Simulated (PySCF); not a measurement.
Compound: trans-PdMe2(PF3)2, C₂H₆F₆P₂Pd (singlet state).
Bonds: Pd1–C2, Pd1–P6, Pd1–C10, Pd1–P14, P6–F7, P6–F8, P6–F9, P14–F15, P14–F16, P14–F17. Hydrogens: H3, H4, H5 on C2; H11, H12, H13 on C10.

Computed, not measured: PBE0-D3(BJ)/def2-SVP geometry optimisation, gas phase, def2 core potentials past Kr (PySCF 2.14.0).

Task: How far are the bound atoms from Pd1?

Result: 4 atoms: C10 2.125 Å, C2 2.128 Å, P14 2.196 Å, P6 2.196 Å. The nearest atom not counted as bound is H12, at 2.68 Å (others tie with it).

Task: List the angles at Pd1.

Result: 
```tsv
angle	degrees	distance of the outer atoms (Å)
C2–Pd1–C10	179.3	4.25
P6–Pd1–P14	177.8	4.39
C10–Pd1–P14	94.3	3.17
C2–Pd1–P6	94.2	3.17
P6–Pd1–C10	86.0	2.95
C2–Pd1–P14	85.5	2.94
```

Task: What is the shape at Pd1?

Result: Square planar: angles from 85.5° to 179.3°; τ4 = (360° − α − β)/141° = 0.02 with α and β the two widest (0 for a square, 1 for a tetrahedron).

Task: What are the other bond lengths?

Result: P6–F7 and 5 like bonds 1.579 Å. (A selection.)

Task: Give some angles away from the centre.

Result: Pd1–P6–F7 121.7°, Pd1–P6–F8 117.1°, F7–P6–F8 98.2°, F8–P6–F9 99.1°.

Task: What are the rotational constants (commonest isotopes, rigid rotor)?

Result: A = 1379, B = 357.0, C = 324.8 MHz: a near-prolate asymmetric top.

Point group: near C2h, missed by 0.25 Å at most; the miss may be what the optimiser left on a soft mode (C2 holds within 0.08 Å). Charge 0, singlet. Stationary, but not proved a minimum.

The PBE0-D3(BJ)/def2-SVP geometry optimisation behind this (17 atoms in its input) needed 3.8 min on one thread of Intel Xeon 6975P-C, with a peak memory of 1.2 GiB. The host was shared with other jobs, which can slow a run.
